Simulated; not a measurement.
Reactions of AlBrClHS, SMILES `[SH][Al]([Cl])[Br]`.

Program: an electronic-structure code. Geometries: PBE0-D4/def2-TZVP. ΔE: electronic, gas phase. CBS: MP2 limit from def2 TZ/QZ plus the TZ coupled-cluster correction, frozen cores. This one scheme is used for every species. No spin–orbit coupling; open shells (•) take unrestricted orbitals. For Br outer-core shells are correlated without core-valence functions, which leaves a few kJ/mol of doubt a bond. Scalar relativity is left out up to krypton. One conformer a species, not always the lowest.

Order these by ΔE at CCSD(T)/CBS, lowest first. (Best estimate.)
A. `[SH][Al]([Cl])[Br]` + H₂O → `[OH][Al]([SH])[Cl]` + HBr
B. `[SH][Al]([Cl])[Br]` + `CC[Si]N` → `C[CH2][Al]([Cl])[Br]` + `N[Si]S`
C. `[SH][Al]([Cl])[Br]` + NH₃ → `[NH2][Al]([SH])[Cl]` + HBr
D. `[SH][Al]([Cl])[Br]` → `[Cl][Al][Br]`• + `[SH]`•
E. `[SH][Al]([Cl])[Br]` + H₂ → `[SH][AlH][Br]` + HCl
F. `[SH][Al]([Cl])[Br]` + HCl → `[Cl][Al]([Cl])[Br]` + H₂S
G. `[SH][Al]([Cl])[Br]` + `[BH2][AlH2]` → `[AlH2][BH][Al]([Cl])[Br]` + H₂S

F (-9.9 kcal/mol), B (+0.4 kcal/mol), A (+6.5 kcal/mol), C (+16.8 kcal/mol), G (+25.4 kcal/mol), E (+33.3 kcal/mol), D (+96.7 kcal/mol).

Largest T1 diagnostic: 0.014, for `N[Si]S`.

Wall-clock times of runs on species here (2 to 11 atoms): PBE0-D4/def2-TZVP relaxation (18 runs), 0.15 s to 2 min each; PBE0-D4/def2-TZVP vibrational analysis (18 runs), 0.15 s to 5.9 min each. They ran on 2 to 4 threads of various AMD EPYC, Arm Neoverse and Intel Xeon processors (where recorded). Some hosts were shared, and the program was a development build.
